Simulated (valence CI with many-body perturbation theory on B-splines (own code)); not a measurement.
# U11+: magnetic and hyperfine properties of the levels

Calculated by relativistic CI+MBPT: three valence electrons over a frozen Dirac-Fock core [Xe] 4f14 5d10, a basis of 8 s, 8 p, 9 d, 9 f, 6 g, 3 h, 2 i functions for each j, with the one-electron correlation potential Σ1, the two-electron term Σ2, the three-electron term Σ3, Breit, model QED; selected CI, second order for the rest, scaled by the run's own slope (own B-spline code, finite nucleus).

No measured spectrum was set against this ion. As an estimate, levels hold to about 250 cm⁻¹ or 0.2 % of their energy and the worst to 1 %, as in measured heavy ions of charge 2 to 7; those with d or f electrons hold less well. Core correlation moves these levels by up to 13000 cm⁻¹, and in measured spectra 5 to 20 % of such shifts remained as error; rates that hang on mixing are uncertain with them.

A/g_I is the dipole constant over the nuclear g factor μ/I (μ in nuclear magnetons, uniformly magnetised nucleus), B/Q the quadrupole constant per barn. Both hold the static response of the core; the bare values leave it out. Large factors of s and p1/2 electrons are usually good to 5 to 10 %; those of open d and f shells near neutrality can be off by tens of per cent, and small factors of p3/2, d and f electrons come from cancelling terms and can be off by a factor of two or in sign, in half-filled shells by more. B is blank for J = 1/2, where it vanishes, and for nearly pure S terms. Energies count from the lowest level.

Levels are named by their leading jj configuration (3d3/2^4 stands for four electrons in 3d with j = 3/2), which in mixed levels can hold well under half, so a name can repeat and another be missing. Letters in brackets count levels of one name in rising energy.

```tsv
Level	E (cm⁻¹)	g	A/g_I (MHz)	A/g_I bare	B/Q (MHz/b)	B/Q bare
(6s^2 6p1/2) J=1/2	0	0.665	89000	83500		
(6s^2 6p3/2) J=3/2	114440	1.334	5410	4540	13800	12300
(5f5/2 6s^2) J=5/2	137800	0.856	671	860	1830	1260
(5f7/2 6s^2) J=7/2	146580	1.142	552	822	2220	1390
(6s 6p1/2^2) J=1/2	174130	2.280	277000	258000		
(6s 6p1/2 6p3/2) J=3/2 [a]	265620	1.664	63600	58600	11600	10300
(6s 6p1/2 6p3/2) J=5/2	279240	1.350	74900	69600	6380	5610
(5f5/2 6s 6p1/2) J=5/2 [a]	289750	0.713	-17100	-15800	1220	725
(6s 6p1/2 6p3/2) J=3/2 [b]	296150	0.857	-26000	-24200	7810	7030
(5f5/2 6s 6p1/2) J=7/2	298690	1.072	28400	26800	-1840	-2170
(5f7/2 6s 6p1/2) J=7/2 [a]	304250	1.222	36000	33900	-181	-662
(6s 6p1/2 6p3/2) J=1/2	305680	1.192	-94200	-88700		
(5f5/2 6s 6p1/2) J=5/2 [b]	306560	1.114	15800	15100	2870	2290
(5f5/2 6s 6p1/2) J=3/2	308350	0.716	-48600	-45400	2610	2140
(5f7/2 6s 6p1/2) J=9/2	312510	1.210	40400	38000	-5150	-5260
(5f7/2 6s 6p1/2) J=5/2	320580	1.007	-24000	-22100	-697	-1080
(5f7/2 6s 6p1/2) J=7/2 [b]	321480	1.019	474	761	4080	3150
(6s^2 6d3/2) J=3/2	380260	0.815	-2880	-2920	508	44.9
(6s 6p3/2^2) J=5/2	382430	1.368	44100	40900	2740	2270
(5f5/2 6s 6p3/2) J=5/2 [a]	402130	1.112	16500	15200	543	266
(5f5/2 6s 6p3/2) J=7/2 [a]	402740	1.154	29800	27800	2900	2440
(5f7/2 6s 6p3/2) J=9/2 [a]	406040	1.244	29200	27500	8400	7180
(5f5/2 6s 6p3/2) J=5/2 [b]	408460	1.222	22000	20700	2030	1700
(5f5/2 6s 6p3/2) J=3/2 [a]	409140	0.994	-700	-689	-6230	-5520
(5f5/2 6s 6p3/2) J=1/2	412020	-0.003	-100000	-92500		
(5f7/2 6s 6p3/2) J=11/2	412480	1.273	28100	26400	15900	13500
(5f7/2 6s 6p3/2) J=7/2 [a]	416250	1.200	26800	25200	-4550	-4330
(5f7/2 6s 6p3/2) J=5/2 [a]	420460	1.026	-19000	-17600	-6750	-6270
(6s 6p3/2^2) J=1/2	420550	1.867	290000	271000		
(6s 6p3/2^2) J=3/2	420890	1.136	-46000	-43200	-3940	-3710
(5f7/2 6s 6p3/2) J=9/2 [b]	421950	1.145	32400	30200	8940	7630
(5f5/2^2 6s) J=7/2	430710	0.695	-29300	-27300	1850	1360
(5f5/2^2 6s) J=9/2	434520	0.974	10000	9530	1840	1210
(5f5/2 6s 6p3/2) J=5/2 [c]	435970	0.982	12500	11800	-7780	-7130
(5f5/2 6s 6p3/2) J=7/2 [b]	436040	0.914	-18100	-17000	9880	8550
(5f5/2^2 6s) J=3/2 [a]	436400	0.725	-55000	-51100	1180	1030
(5f5/2^2 6s) J=3/2 [b]	439140	0.581	-52900	-49900	848	814
(5f5/2 5f7/2 6s) J=11/2 [a]	439440	1.131	18500	17600	1900	1150
(5f5/2^2 6s) J=5/2	440580	1.031	19700	18500	-591	-465
(5f7/2 6s 6p3/2) J=7/2 [b]	441250	1.099	-12200	-11200	-8410	-8000
```

Timing: the calculation behind this took 3.1 min of wall time on one thread of Intel Xeon at 2.3 GHz. The host was shared with other jobs, which can slow a run.
